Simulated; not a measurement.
The gradient vanishes at this geometry of TiH4.

```xyz
5

Ti     0.0000     0.0000     0.0000
H      1.7628     0.0000     0.0000
H      0.0000     1.7628     0.0000
H     -1.7628     0.0000     0.0000
H      0.0000    -1.7628     0.0000
```
Charge 0, spin multiplicity 1.

Q: Minimum or saddle, according to PBE0-D3(BJ)/def2-TZVP, restricted?

A: Saddle of order 4, 2249i, 1516i, 1260i, 1260i cm⁻¹. Modes (cm⁻¹): 2249i, 1516i, 1260i, 1260i, 614, 1547 (the lowest ones). The lowest imaginary mode moves mainly H2, H3, H4, H5. Stepping along it and relaxing lowers the energy by 63.7 kcal/mol: the bonds are kept, in a shape that is tetrahedral (that point against this one: H–Ti 1.69 against 1.76 Å; sorted bond angles differing by up to 70°), and the point group is then Td (minimum). The finite-difference Hessian keeps the D3 coordination weights fixed.
